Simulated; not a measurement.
Problem. The mean radii <r> (bohr) of the occupied orbitals of an atom or ion are listed with their occupations. Calculated with a radial shooting solver on a logarithmic mesh with Libxc functionals: scalar-relativistic Kohn-Sham, r2SCAN, spin-polarised, spherical densities, finite nucleus; meta-GGA in the generalised Kohn-Sham scheme; Fermi nuclear charge, rms radius of each element as measured or else 0.836 A^(1/3) + 0.57 fm.

| orbital | occ. | <r> |
|---|---|---|
| 1s up | 1 | 0.01260 |
| 1s down | 1 | 0.01260 |
| 2s up | 1 | 0.05283 |
| 2s down | 1 | 0.05283 |
| 2p up | 3 | 0.05000 |
| 2p down | 3 | 0.05000 |
| 3s up | 1 | 0.1364 |
| 3s down | 1 | 0.1364 |
| 3p up | 3 | 0.1419 |
| 3p down | 3 | 0.1419 |
| 3d up | 5 | 0.1295 |
| 3d down | 5 | 0.1295 |
| 4s up | 1 | 0.2936 |
| 4s down | 1 | 0.2936 |
| 4p up | 3 | 0.3182 |
| 4p down | 3 | 0.3182 |
| 4d up | 5 | 0.3293 |
| 4d down | 5 | 0.3292 |
| 4f up | 7 | 0.3208 |
| 4f down | 7 | 0.3207 |
| 5s up | 1 | 0.5996 |
| 5s down | 1 | 0.5986 |
| 5p up | 3 | 0.6724 |
| 5p down | 3 | 0.6709 |
| 5d up | 5 | 0.7644 |
| 5d down | 5 | 0.7610 |
| 6s up | 1 | 1.180 |
| 6s down | 1 | 1.176 |
| 5f up | 3 | 0.9411 |
| 6p up | 2 | 1.337 |

Name the element and its charge. Open shells, if any, are filled with parallel spins first.

Solution. Z = 97, berkelium, charge +12: Bk12+ in [Hg] 5f3 6p2. The 1s radius gives Z: for a bare nucleus <r> = (2 gamma + 1)/(2Z) with gamma = sqrt(1 - (Z/c)^2), 0.01244 bohr for Z = 97, and screening makes it slightly larger (0.01260 here). The occupations add up to 85, and the charge is Z minus that.

Timing: the run behind this took 0.34 s (wall time) on one thread (processor not recorded).
